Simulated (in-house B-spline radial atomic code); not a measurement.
Pu10+: [Kr] 4d10 4f14 5s1 5p6 (5d3/2)4 (5d5/2)5 5f3 6s2 6p3 (with a hole in an inner shell)

All numbers are computed (Dirac-Hartree-Fock, average of the jj configuration; Fermi nucleus of rms radius 5.8948 fm) with a B-spline radial code for spherical atoms, not measured.

Z_r = [3n² - l(l+1)]/(2<r>); Z_e = n√(-2ε); the last column is Slater's effective charge. Values are occupation-weighted means over j. An effective charge above Z reflects the relativistic contraction of the inner shells.

```
shell  electrons   ε (eV)  <r> (bohr)     Z_r    Z_e  Slater
   1s          2  -122870     0.01323  113.41  95.03   93.70
   2s          2   -23470     0.05468  109.74  83.07   89.85
   2p          6   -19786     0.05117   97.71  76.27   89.85
   3s          2  -6181.2      0.1424   94.83  63.94   82.75
   3p          6  -5133.7      0.1462   85.52  58.27   82.75
   3d         10  -4082.4      0.1348   77.92  51.97   72.85
   4s          2  -1766.9       0.309   77.67  45.58   66.25
   4p          6    -1415      0.3303   69.63  40.79   66.25
   4d         10  -1018.3      0.3447   60.92  34.61   54.85
   4f         14  -624.55       0.339   53.09  27.10   43.45
   5s          1  -536.88      0.6402   58.57  31.41   36.70
   5p          6   -415.5      0.7082   51.54  27.63   36.70
   5d          9  -279.73       0.811   42.54  22.67   24.20
   6s          2  -194.69       1.275   42.37  22.70   16.45
   6p          3  -159.03       1.443   36.72  20.51   16.45
   5f          3   -156.7       1.022   30.82  16.97   17.30
```

The least bound orbital is 6p3/2 at -153.4 eV, and it is also the most diffuse (<r> = 1.487 bohr). The part-filled 5s shell lies below the filled 6s shell in orbital energy.

For the 1s electron the small component carries 13.4 % of the norm, the zero-frequency Breit interaction raises the level by 550.8 eV, self-energy by 382.3 eV, and vacuum polarisation lowers it by 98.31 eV.

The calculation behind this took 1.8 s of wall time on one thread (processor not recorded).
